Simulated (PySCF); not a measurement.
Level of theory: delta-SCF UKS SCAN, pcX-2 on the ionised atom, pcseg-1 elsewhere, spin-free X2C (PySCF 2.14.0). Geometries: PBE0-D3(BJ)/def2-SVP; isolated species, one conformer each. Values against the vacuum level. For 2p shells one spin-free hole was relaxed; a mean-field spin–orbit operator and the ground-state splitting of the three 2p orbitals were then diagonalised within the shell. The shell's mean is (2 × 2p3/2 + 2p1/2)/3, and the degeneracies 2j + 1 give areas of 2:1.

(1) Rank by computed C 1s binding energy, lowest first.
A. Carbon in `C(=O)=NB(N=C=O)N=C=O`
B. Carbon in `FC(F)(F)[Se]C(F)(F)F`
C. Carbon in `[Si](SC)(Cl)(SC)Cl`

(2) Rank by computed Si 1s binding energy, lowest first.
A. Silicon in `CC[Si](Br)(Br)CC`
B. Silicon in `[H][Si]([H])([GeH3])[GeH3]`
C. Silicon in `CS[Si](SC)(Cl)Cl`

(3) Rank by computed Si 2p3/2 binding energy, lowest first.
A. Silicon in `CC[Si](Br)(Br)CC`
B. Silicon in `CS[Si](Cl)(Cl)SC`
C. Silicon in `[SiH2]([GeH3])[GeH3]`

Results:

(1) C (291.73 eV), A (295.52 eV), B (298.99 eV).

The highest is bonded to 3 F and Se, the lowest to S and 3 H; the range is 7.26 eV.

(2) B (1846.06 eV), A (1847.60 eV), C (1848.79 eV).

The highest is bonded to 2 Cl and 2 S, the lowest to 2 H and 2 Ge; the range is 2.73 eV.

(3) C (106.35 eV), A (107.62 eV), B (108.70 eV).

The highest is bonded to 2 Cl and 2 S, the lowest to 2 H and 2 Ge; the range is 2.35 eV.

Time and hardware: 5 timed runs behind this (inputs of 9 to 17 atoms) needed 8.8 s to 2.3 min of wall time each (median 56 s), on one thread of various Arm Neoverse and Intel Xeon processors. The hosts were shared with other jobs, which can slow a run.
